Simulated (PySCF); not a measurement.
Symmetry of computed structures. Level of theory: PBE0/pcSseg-1 in PySCF (dipole) on a GFN2-xTB geometry, gas phase. The symmetry is that of the one conformer found, every atom within 0.08 Å of its image; none is proved a minimum here.

Task: What symmetry has `[OH:1][c:2]1[cH:3][cH:4][cH:5][cH:6][c:7]1[F:8]` with H–O1–C2–C3 180°?

Result: Cs; asymmetric top; symmetry number 1; 2 operations, which sort the 13 atoms into 13 sets; dipole 0.73 D, in the ab plane, which is the mirror; A, B, C = 3344, 2247, 1344 MHz; heavy atoms equivalent by symmetry: none.

Task: What symmetry has `[CH3:1][CH:2]([CH3:3])[c:4]1[s:5][n:6][n:7][c:8]1[C:9]([F:10])([F:11])[F:12]` with C1–C2–C4–S5 61°?

Result: Cs; asymmetric top; symmetry number 1; 2 operations, which sort the 19 atoms into 14 sets; dipole 4.71 D, in the ab plane, which is the mirror; heavy atoms equivalent by symmetry: C1/C3, F10/F11.

Task: `[CH2:1]=[C:2]=[C:3]=[C:4]([CH2:5][CH3:6])[C:7]([CH3:8])=[S:9]` with C3–C4–C5–C6 -91°, C3–C4–C7–C8 -1°: symmetry, top, dipole?

Result: C1; asymmetric top; symmetry number 1; this conformer is chiral (no improper operation); dipole 3.44 D.

Task: `[CH2:1]=[CH:2][C:3]1([CH:4]=[CH2:5])[SiH2:6][C@H:7]1[CH3:8]` with C1–C2–C3–C4 -114°, C2–C3–C4–C5 18°: symmetry, top, dipole?

Result: C1; asymmetric top; symmetry number 1; this conformer is chiral (no improper operation); dipole 0.79 D.

Time and hardware: 4 timed runs behind this (PBE0/pcSseg-1 NMR shielding; inputs of 13 to 20 atoms) took 17 to 78 s of wall time each, on one thread of Arm Neoverse N1 or Arm Neoverse V2 (where recorded). Some hosts were shared, so the times are rough.
